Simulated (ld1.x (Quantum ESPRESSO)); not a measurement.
# PBE PAW dataset for molybdenum, scalar-relativistic all-electron reference.

```
Element                 : Mo (Z = 42)
Generator               : ld1.x (Quantum ESPRESSO) 7.5
Type                    : PAW
Functional              : PBE
Relativity              : scalar-relativistic
Frozen core             : [Ar] 3d10
Valence charge          : 14
Reference configuration : 4s2 4p6 4d5 5s0.5 5p0 (charge +0.5)
Partial waves           : 4s (bound): rcut 1.55, rcutus 1.65 bohr; 5s (bound): rcut 1.55, rcutus 1.65 bohr; 4p (bound): rcut 1.90, rcutus 2.60 bohr; 5p (bound, empty): rcut 1.90, rcutus 2.60 bohr; 4d (bound): rcut 1.70, rcutus 2.35 bohr; 4d channel at 3.55 Ry: rcut 1.70, rcutus 2.35 bohr
Local potential         : all-electron potential smoothed inside 2.45 bohr (lloc = -1)
Core correction         : Bessel-smoothed model core inside 1.60 bohr
Augmentation charge     : PSQ, inside the norm-conserving radii
```

All-electron outer shells of the reference configuration (PBE, scalar-relativistic, ld1.x):

```csv
shell,level (eV),outermost node (bohr),outermost maximum (bohr)
3d,-224.15,–,0.32
4s,-67.56,0.51,0.99
4p,-41.72,0.52,1.08
4d,-6.94,0.53,1.38
5s,-6.86,1.34,2.86
5p,-3.36,1.54,3.76
```

What the tests gave:

* Cutoffs needed: 21 Ry and 35 Ry (the cutoffs (Ry, on a coarse ladder) from which the occupation-weighted sum of valence levels, in a spherical-Bessel basis at the reference potential, stays within 10 and 1 mRy of its value at 400 Ry)
* Ghost test: no extra level below or beside the all-electron valence levels (s, p, d, f tested) (spherical-Bessel basis up to 400 Ry, 20 bohr box)
* Largest excitation error: -39 meV (all-electron minus pseudo) for 4s2 4p6 4d3 5s0 5p0, out of 7 test configurations
* Lowest eigenvalue of the overlap operator: 0.18 (s channel)
* Density cutoff estimated by the generator: 137 Ry

Generation and tests took about 2.7 s on one core of a shared server CPU.
